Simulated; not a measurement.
Species: neutral tellurium. Configuration: [Kr] 4d8 5s2 5p6 (not the ground configuration).

All-electron calculation, Dirac Kohn-Sham, revPBE, spin-unpolarised, spherical densities, finite nucleus; open shells fill j = l - 1/2 first; Fermi nuclear charge, rms radius 4.7423 fm. Program: a radial shooting solver on a logarithmic mesh with Libxc functionals.

Energy parts (eV):
part                       energy
total                 -184871.101
kinetic                195517.382
electron-nucleus      -448397.783
Hartree                 72783.382
exchange-correlation    -4774.082

Orbitals (lengths in bohr, moments of r in powers of bohr; r(90%) holds 90 % of the orbital's charge):
orbital  occ.  eigenvalue (eV)  r(90%)      <r^4>      <r>
1s1/2       2        -31623.02  0.0500  2.872e-06  0.02781
2s1/2       2        -4863.780   0.185  0.0004915   0.1194
2p1/2       2        -4557.794   0.165  0.0003149   0.1008
2p3/2       4        -4283.365   0.173  0.0003752   0.1064
3s1/2       2        -981.9100   0.473    0.02137   0.3217
3p1/2       2        -856.2105   0.469    0.02049   0.3121
3p3/2       4        -805.0019   0.486    0.02347   0.3235
3d3/2       4        -583.5931   0.463    0.01938   0.2944
3d5/2       6        -572.8777   0.468    0.02022   0.2980
4s1/2       2        -178.8362    1.09     0.6141   0.7571
4p1/2       2        -135.1877    1.15     0.7652   0.7903
4p3/2       4        -125.1556    1.19     0.8745   0.8171
4d3/2       4         -54.8329    1.40      1.691   0.9260
4d5/2       4         -53.2368    1.42      1.770   0.9365
5s1/2       2         -18.6384    2.83      27.91    1.943
5p1/2       2          -8.7527    3.46      63.43    2.316
5p3/2       4          -7.6847    3.63      77.42    2.425

The highest occupied level is 5p3/2 at -7.685 eV. The density falls to 0.001 e/bohr^3 at r = 4.49 bohr. Summed over all electrons, <r^2> = 63.95 bohr^2, which gives a Langevin (diamagnetic) susceptibility term of -50.6 x 10^-6 cm^3/mol.

Time and hardware: the calculation behind this took 0.12 s on one thread (processor not recorded).
